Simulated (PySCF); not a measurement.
CH12OSi4, SMILES O[Si@H](C[SiH3])[SiH2][SiH3]. Heavy atoms are numbered as in [OH:1][Si@H:2]([CH2:3][SiH3:4])[SiH2:5][SiH3:6]. Hydrogens are named by the atom that carries them.

Geometry: PBE0-D3(BJ)/def2-SVP. The structure was generated by enumeration; whether it is a known compound was not checked. One conformer was computed; it need not be the lowest.

The numbers are results of PBE/def2-TZVP (PySCF), not measurements.

Atomic charges (e), one atom of each kind:

```csv
atom,Mulliken,meta-Löwdin,Löwdin,IAO
O1 (OH),-0.47,-0.73,-0.11,-0.77
Si2 (SiH),0.33,0.76,0.02,0.87
C3 (CH2),-0.40,-0.69,-0.52,-0.85
Si4 (SiH3),0.13,0.43,0.21,0.56
Si5 (SiH2),-0.02,0.05,0.05,0.09
Si6 (SiH3),0.00,0.17,0.08,0.25
H on O1,0.30,0.35,0.17,0.36
H on Si2,-0.05,-0.11,-0.03,-0.14
H on C3,0.15,0.15,0.16,0.17
H on Si4,-0.03,-0.08,-0.03,-0.11
H on Si5,-0.01,-0.05,-0.01,-0.07
H on Si6,-0.01,-0.05,-0.03,-0.08
```

Computed Mayer and Wiberg (Löwdin basis) orders of the bonds:
```
bond     Mayer  Wiberg
-------  -----  ------
O1–Si2    1.22    1.66
Si2–C3    0.95    1.17
C3–Si4    1.00    1.22
Si2–Si5   0.94    1.06
Si5–Si6   0.96    1.18
```
